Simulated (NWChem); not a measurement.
|  | SMILES | formula | geometry optimised at |
|---|---|---|---|
| A | [F][Ga]([F])[I] | GaIF2 | PBE0/def2-SVP |
| B | [F][Sr][Br] | SrBrF | PBE0/def2-SVP |
| C | [CdH][GeH3] | CdGeH4 | PBE0/def2-SVP |
| D | [CH3][Y]([CH3])[Cl] | C2H6ClY | PBE0/def2-SVP |

Problem. Rank by dipole moment, lowest first, as NWChem gives it at B3LYP/STO-3G, non-relativistic.

Solution. C (0.87 D), A (1.15 D), D (2.87 D), B (4.79 D)
